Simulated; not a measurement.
At+, 84 electrons, occupied as [Hg] 6p2 5f2 (not the ground configuration). Method: scalar-relativistic Kohn-Sham, exchange-only B88, spin-polarised, spherical densities, finite nucleus; open shells are filled with parallel spins first (spin-orbit coupling, left out, can overturn this in heavy ions); Fermi nuclear charge, rms radius 5.5391 fm; computed with a radial shooting solver on a logarithmic mesh with Libxc functionals.

Normalised radial functions P(r) = r R(r), r in bohr:

r,5d up,6p down,5f up
0.0005918,0.0000,0.0006,0.0000
0.0008216,0.0000,0.0009,0.0000
0.001141,0.0000,0.0016,0.0000
0.001583,0.0001,0.0027,0.0000
0.002198,0.0001,0.0046,0.0000
0.003051,0.0003,0.0078,0.0000
0.004235,0.0007,0.0132,0.0000
0.005927,0.0017,0.0220,0.0000
0.008228,0.0039,0.0356,0.0000
0.01142,0.0091,0.0553,0.0000
0.01586,0.0206,0.0813,0.0001
0.02201,0.0447,0.1092,0.0003
0.03055,0.0909,0.1265,0.0008
0.04241,0.1696,0.1109,0.0024
0.05888,0.2780,0.0389,0.0063
0.08174,0.3747,-0.0817,0.0154
0.1135,0.3589,-0.1732,0.0330
0.1575,0.1186,-0.1128,0.0598
0.2187,-0.3006,0.1093,0.0871
0.306,-0.5659,0.2523,0.0935
0.4247,-0.2852,0.0500,0.0563
0.5896,0.4293,-0.3106,-0.0250
0.8185,1.0018,-0.3370,-0.1265
1.136,1.0123,0.1145,-0.2180
1.577,0.6276,0.6250,-0.2911
2.19,0.2479,0.7560,-0.3530
3.04,0.0573,0.5116,-0.3967
4.22,0.0066,0.2053,-0.4063
5.858,0.0003,0.0449,-0.3620
8.131,0.0000,0.0046,-0.2445
11.29,0.0000,0.0002,-0.1070
15.67,0.0000,0.0000,-0.0260

5d up: eigenvalue -55.267 eV, 2 radial nodes at r = 0.174, 0.490 bohr, <r> = 1.12 bohr, 90 % of the charge inside 1.67 bohr. 6p down (empty): eigenvalue -17.533 eV, 4 radial nodes at r = 0.0660, 0.189, 0.444, 1.06 bohr, <r> = 2.32 bohr, 90 % of the charge inside 3.38 bohr. 5f up: eigenvalue -2.989 eV, 1 radial node at r = 0.540 bohr, <r> = 5.04 bohr, 90 % of the charge inside 8.38 bohr.

Run time: the calculation behind this took 0.37 s of wall time on one thread (processor not recorded).
